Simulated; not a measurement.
Reactions of `BCO[SiH3]`.

Program: an electronic-structure code. Geometries: PBE0-D4/def2-TZVP. ΔE: electronic, gas phase. CCSD(T)/CBS adds triple-zeta CCSD(T) − MP2 to the extrapolated MP2 energy (def2 sets, frozen cores). Elements past krypton have def2 core potentials. For Ge, I, Se, Te outer-core shells are correlated without core-valence functions, which leaves a few kJ/mol of doubt a bond. Scalar relativity is left out up to krypton. Each species was taken in one conformer, which may not be the lowest. Close contacts that the SMILES don't draw, and that count in the energies: O···B 1.68 Å in `BCO`; I···B 2.50 Å in `BCI`.

Order these by ΔE at CCSD(T)/CBS, lowest first. (Best estimate.)
A. `BCO[SiH3]` + `[CH3][AlH][O][SiH2]C` → `[BH2][AlH][O][SiH2]C` + `CCO[SiH3]`
B. `BCO[SiH3]` + `C[SiH2]N[SiH3]` → `BN([SiH3])[SiH2]C` + `CO[SiH3]`
C. `BCO[SiH3]` + `CCCO` → `BOCCC` + `CO[SiH3]`
D. `BCO[SiH3]` + HI → `BCI` + silanol
E. `BCO[SiH3]` + H₂Te → `[SiH3][TeH]` + `BCO`
F. `BCO[SiH3]` → `COB[SiH3]`
G. `BCO[SiH3]` + `C#C[O][GeH2][CH3]` → `C#C[O][GeH2][SiH3]` + `BCOC`
H. `BCO[SiH3]` + `OC(F)[SeH]` → `OC(F)([SiH3])[SeH]` + `BCO`

C (-36.4 kcal/mol), B (-31.0 kcal/mol), D (-21.2 kcal/mol), F (-10.4 kcal/mol), E (+5.8 kcal/mol), A (+15.2 kcal/mol), H (+27.3 kcal/mol), G (+36.3 kcal/mol).

Largest T1 diagnostic: 0.014, for `COB[SiH3]`.

Wall times of runs on species here: PBE0-D4/def2-TZVP vibrational analysis (17 runs), 1.5 s to 5.5 min each. They ran on 2 to 4 threads of various AMD EPYC, Arm Neoverse and Intel Xeon processors (where recorded), plus one NVIDIA H100 GPU for one of the runs. Some shared hosts and GPUs; development build.
